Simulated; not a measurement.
`B[SiH2]C=N` + HBr → `B[SiH2]Br` + `C=N` at 298.15 K and 1 bar (ligand exchange at the Si–C bond).

Calculated with an electronic-structure code (gas phase, PBE0-D4/def2-TZVP geometries, no zero-point term in ΔE). CBS: MP2 limit from def2 TZ/QZ plus the TZ coupled-cluster correction, frozen cores. This one scheme is used for every species. For Br outer-core shells are correlated without core-valence functions, which leaves a few kJ/mol of doubt a bond. Scalar relativity is left out up to krypton. One conformer a species, not always the lowest.

```
     species  CCSD(T)/CBS energy (Eh)  H − E (kJ/mol)  S (J/(mol·K))
`B[SiH2]C=N`               -410.16185           197.4          329.1
         HBr              -2573.91920            24.6          198.6
 `B[SiH2]Br`              -2889.59767           115.3          318.5
       `C=N`                -94.52360           115.3          227.0
```

H − E and S are ideal-gas, rigid-rotor, harmonic terms from PBE0-D4/def2-TZVP, for one conformer and one mirror image of each species. 1 Eh = 2625.50 kJ/mol, R = 8.31446 J/(mol·K).

Question: By hand: ΔE, ΔH, ΔS and ΔG.

Answer: ΔE = (-2889.59767) + (-94.52360) − (-410.16185) − (-2573.91920) = -0.04022 Eh = -105.6 kJ/mol. Δ(H − E) = 115.3 + 115.3 − 197.4 − 24.6 = 8.6, so ΔH = -97.0 kJ/mol. ΔS = 318.5 + 227.0 − 329.1 − 198.6 = 17.8 J/(mol·K). ΔG = -97.0 − 298.15 × (17.8)/1000 = -102.3 kJ/mol.

Question: By hand: the equilibrium constant, and the temperature at which ΔG would vanish if ΔH and ΔS stayed fixed.

Answer: log₁₀ K = −ΔG/(RT ln 10) = 17.9. ΔH and −TΔS have one sign here, so there is no such temperature.

ΔH outweighs TΔS. A doubt of 5 kJ/mol in ΔE shifts log₁₀ K by 0.9 here. Other conformers and mirror images would add mixing entropy, several J/(mol·K) or more a flexible species. These are equilibria of isolated gas molecules and say nothing of rates. Largest T1 diagnostic: 0.014 (customary marks: 0.02 for closed shells, 0.045 for open ones).

Wall times of runs on species here (2 to 10 atoms): PBE0-D4/def2-TZVP relaxation (4 runs), 2.5 to 77 s each; PBE0-D4/def2-TZVP vibrational analysis (4 runs), 3.5 s to 2 min each. They ran on 2 threads of AMD EPYC 7R13 or Arm Neoverse V2 (where recorded). Some hosts were shared with other jobs. The program was a development build.
